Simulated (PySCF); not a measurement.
Positional isomers: naphthalene chloro+silyl. All species are isolated molecules in the gas phase. Strings in code marks are SMILES.

The HOMO–LUMO gap from two functionals at the same geometries (PBE0-D4/def2-SVP), both in PySCF: PBE-D3(BJ)/def2-TZVP and PBE0-D4/def2-TZVP. 

```tsv
species	PBE0-D4/def2-TZVP (eV)
`[SiH3]c1c(Cl)ccc2ccccc12`	4.93
`c1(Cl)cc([SiH3])cc2c1cccc2`	4.89
`[SiH3]c1cc2ccccc2cc1Cl`	4.95
`c1(c2c(c(Cl)cc1)cccc2)[SiH3]`	4.83
`[SiH3]c1ccc2c(Cl)cccc2c1`	4.89
`[SiH3]c1ccc2cc(Cl)ccc2c1`	4.98
`c12c(ccc(c2)[SiH3])ccc(Cl)c1`	4.97
`[SiH3]c1ccc2ccccc2c1Cl`	4.82
`c1cc2c(cc1Cl)cccc2[SiH3]`	4.92
`c12ccc(Cl)cc2c([SiH3])ccc1`	4.92
```

**Question.** What does PBE-D3(BJ)/def2-TZVP give for each?

**Answer.** 
- `[SiH3]c1c(Cl)ccc2ccccc12`: 3.28
- `c1(Cl)cc([SiH3])cc2c1cccc2`: 3.23
- `[SiH3]c1cc2ccccc2cc1Cl`: 3.28
- `c1(c2c(c(Cl)cc1)cccc2)[SiH3]`: 3.18
- `[SiH3]c1ccc2c(Cl)cccc2c1`: 3.22
- `[SiH3]c1ccc2cc(Cl)ccc2c1`: 3.31
- `c12c(ccc(c2)[SiH3])ccc(Cl)c1`: 3.30
- `[SiH3]c1ccc2ccccc2c1Cl`: 3.18
- `c1cc2c(cc1Cl)cccc2[SiH3]`: 3.26
- `c12ccc(Cl)cc2c([SiH3])ccc1`: 3.26
Over these rows, drawn at random from the members with no instability flagged (it was tested for open shells, ions and some series alone), PBE minus PBE0-D4: mean -1.66 eV, from -1.67 eV to -1.64 eV.
